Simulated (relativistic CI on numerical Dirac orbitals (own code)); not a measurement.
Method of calculation: Dirac-Coulomb-Breit CI, separate exchange-only KLI orbitals for each configuration, model QED (radiative potential, 1s self-energy scaled to tabulated hydrogen-like ionisation energies up to Z = 110 and extrapolated), unscaled Slater integrals (own radial code, finite nucleus).

The strongest absorption lines from the ground level of an ion, among the configurations computed and to levels below about 1480 eV (vacuum wavelength in nm, gf): 1.0032 (0.52), 1.0066 (0.34), 1.0091 (0.12), 1.0184 (0.088), 1.0185 (0.075), 1.0215 (0.12), 2.3415 (2.4), 9.7756 (0.29).

Task: Which ion is it?
A. Og LVIII
B. Hs XLVIII
C. Nh LIII
D. Og LX

Result: A. Og LVIII has 61 electrons and the ground level 4d10.4f14.5s 2S_1/2; the strongest line goes to 4d10.4f14.5p 2P°_3/2. The pattern of lines fixes the number of electrons, and along that sequence the line energies rise steadily with the charge (about as its square where n changes within one kind of shell, about linearly where n is kept but much faster in heavy ions where fine structure, which grows about as Z⁴, sets the gap, and irregularly where shells cross), which fixes Z. Configurations outside the model, such as inner-shell arrays, can give stronger lines. At this charge energies of transitions that change n are usually good to better than 1 %, and those within a shell (Δn = 0) to a few per cent.

LS names give the leading component of a level, which can be under half, so a name can repeat, a term be missing and a line seem to break the LS rules.

The run behind this took 2.7 s on one thread (processor not recorded).
